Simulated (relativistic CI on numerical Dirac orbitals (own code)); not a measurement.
What each ingredient does to the levels of At XLIV

Base calculation: Dirac-Coulomb-Breit CI, separate exchange-only KLI orbitals for each configuration, QED by a radiative potential, unscaled Slater integrals.

CI space (outside the closed core [Ar] 3d10): 4s²4p⁶4d⁶, 4s²4p⁶4d⁵4f, 4s²4p⁵4d⁷, 4s²4p⁴4d⁸, 4s4p⁶4d⁷, 4s4p⁶4d⁶4f, 4p⁶4d⁸, 4s4p⁵4d⁸, 4s²4p⁶4d⁵5s, 4s²4p⁶4d⁵5d, 4s²4p⁴4d⁷5s, 4s²4p⁶4d⁴5s², 4s4p⁶4d⁶5s, 4s²4p⁶4d⁵6s, 4p⁶4d⁷5s, 4p⁶4d⁷5p. Levels of other configurations are missing.

Variants: (1) QED terms removed; (2) Breit term removed. Shifts of the energy above 4s²4p⁶4d⁶ ³F4, in cm⁻¹, for the lowest level and the first level of each name with at least 55 % of one term (blank where a level changes its place among those of its configuration and J or its character, or is not in the variant):

```tsv
Level	Base	Δ(1)	Δ(2)
4s²4p⁶4d⁶ ³F4	0	0	0
4s²4p⁶4d⁶ ⁵D3	269031	-722	+5023
4s²4p⁶4d⁶ ³G5	312445	-709	+6668
4s²4p⁶4d⁶ ³H6	316244	-714	+7677
4s²4p⁶4d⁶ ³P1	391314	-709	+4184
4s²4p⁶4d⁶ ³F3	401857	-696	+5072
4s²4p⁶4d⁶ ⁵D2	560475	-1421	+9992
4s²4p⁶4d⁶ ⁵D0	571049	-1413	+9470
4s²4p⁶4d⁶ ³H5	609883	-1427	+12303
4s²4p⁶4d⁶ ¹I6	627728	-1427	+13462
4s²4p⁶4d⁶ ¹D2	781707	-1388	+10062
4s²4p⁶4d⁶ ¹S0	847192	-1399	+9326
4s²4p⁵4d⁷ ⁵G°6	1908957	+2563	+12418
4s²4p⁵4d⁷ ³P°0	1942519	+2575	+10093
```

At this charge energies of transitions that change n are usually good to better than 1 %, and those within a shell (Δn = 0) to a few per cent.

Ionisation energy from the two ground configurations alone: base 2203.12 eV; Breit term removed 2204.13 eV. The NIST ASD value (theoretical) is 2203 eV.

LS names give the leading component of a level, which can be under half, so a name can repeat, a term be missing and a line seem to break the LS rules.

Cost: 3 timed runs behind this took 1 to 1.3 s of wall time each, on one thread (processor not recorded).
